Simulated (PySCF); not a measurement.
Isomers of C4H10O3S, one GFN2-xTB conformer each. Single-point energies are computed at PBE0/pcSseg-1 (PySCF, gas phase, no added dispersion term), electronic only.

Question: Rank them by PBE0/pcSseg-1 energy, lowest first (kJ/mol).
A. `[CH3:1][CH:2]([CH3:3])[CH2:4][S:5](=[O:6])(=[O:7])[OH:8]` with C1–C2–C4–S5 75°, C2–C4–S5–O6 -46°, C4–S5–O8–H -152°
B. `[CH3:1][C:2]([CH3:3])([CH3:4])[S:5](=[O:6])(=[O:7])[OH:8]` with C2–S5–O8–H 124°
C. `[CH3:1][CH2:2][CH2:3][O:4][S:5]([CH3:6])(=[O:7])=[O:8]` with C1–C2–C3–O4 -58°, C2–C3–O4–S5 -64°, C3–O4–S5–C6 -149° (propyl methanesulfonate)

Answer: B (0.0), A (26.5), C (44.3).

As drawn, the lowest has an O–H bond, which the highest lacks. GFN2-xTB itself gives, in the same order: 0.0, 29.4, 48.5. Both levels put the same isomer lowest; measured from each level's own lowest isomer, the values differ by up to 4.2 kJ/mol (CCCOS(C)(=O)=O: 48.5 against 44.3).

Question: Which frontier levels, dipoles and rotational constants go with these structures?

Answer: 
| SMILES | HOMO (eV, PBE0/pcSseg-1) | LUMO (eV) | dipole (D) | A, B, C (MHz) |
| --- | --- | --- | --- | --- |
| CC(C)(C)S(=O)(=O)O | -8.71 | 0.71 | 3.79 | 2380, 1610, 1588 |
| CC(C)CS(=O)(=O)O | -8.64 | 0.87 | 2.89 | 2931, 1331, 1223 |
| CCCOS(C)(=O)=O | -8.51 | 1.31 | 2.97 | 3191, 1244, 1176 |

Run times: 3 timed runs behind this (PBE0/pcSseg-1 NMR shielding; inputs of 18 atoms) took 28 to 32 s of wall time each, on one thread (processor not recorded).
